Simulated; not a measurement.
Fr+, 86 electrons, occupied as [Rn] (the NIST ground configuration). Method: Dirac Kohn-Sham, PBE, spin-unpolarised, spherical densities, finite nucleus; Fermi nuclear charge, rms radius 5.6951 fm; computed with a radial shooting solver on a logarithmic mesh with Libxc functionals.

Radial electron density D(r) = 4 pi r^2 rho(r):

```
   r/bohr * D(r) (the largest magnitude, 166, reaches the edge; | marks zero)
  0.00122 |      *
 0.001654 |          *
 0.002224 |               *
 0.003014 |                     *
 0.004084 |                            *
 0.005491 |                                   *
 0.007442 |                                         *
  0.01001 |                                          *
  0.01356 |                                        *
  0.01838 |                                     *
  0.02471 |                                       *
  0.03349 |                                                *
  0.04502 |                                                      *
  0.06102 |                                                 *
   0.0827 |                                           *
   0.1112 |                                                  *
   0.1507 |                                                *
   0.2042 |                                *
   0.2746 |                                 *
   0.3721 |                                 *
   0.5003 |                 *
    0.678 |          *
   0.9189 |       *
    1.235 |   *
    1.674 | *
    2.269 |*
    3.051 *
    4.135 *
    5.559 *
    7.534 *
```

D(r) has 4 maxima, at r = 0.00977, 0.0457, 0.126, 0.320 bohr, and minima at 0.0196, 0.0807, 0.228 bohr, inside which lie 2.05, 10.97, 30.17 electrons.

The run behind this took 0.15 s (wall time) on one thread (processor not recorded).
